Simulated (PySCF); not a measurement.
CH₈AlN, neutral, multiplicity 1. Atoms are numbered in the order given.

```xyz
11

Al    -0.7186     0.1103     0.0000
H     -1.5018    -0.1976     1.3681
H     -1.5018    -0.1976    -1.3681
C      0.6005     1.5979     0.0000
H      0.0899     2.5788     0.0000
H      1.2565     1.5952    -0.8909
H      1.2565     1.5952     0.8909
N      0.5461    -1.5483     0.0000
H      1.1538    -1.5677    -0.8246
H      0.0103    -2.4214     0.0000
H      1.1538    -1.5677     0.8246
```
Charge 0, spin multiplicity 1.

The structure is a stationary point at TPSSh-D3(BJ)/def2-SVP.

Level of theory: PySCF with PBE0/pcSseg-1.

GIAO shieldings, no solvent; atoms alike by connectivity are averaged. δ = σ(ref) − σ: ¹H against TMS (σ = 31.56 ppm); ¹³C against TMS (σ = 186.3 ppm); ¹⁵N against NH3 (σ = 267.4 ppm), references at their B3LYP-D3(BJ)/def2-TZVP geometries, non-relativistic.

| nucleus | atoms | count | δ (ppm) |
|---|---|---|---|
| ¹H | H2, H3 | 2 | 4.38 |
| ¹H | H9, H10, H11 | 3 | 2.06 |
| ¹H | H5, H6, H7 | 3 | -0.36 |
| ¹³C | C4 | 1 | -9.9 |
| ¹⁵N | N8 | 1 | 34.1 |
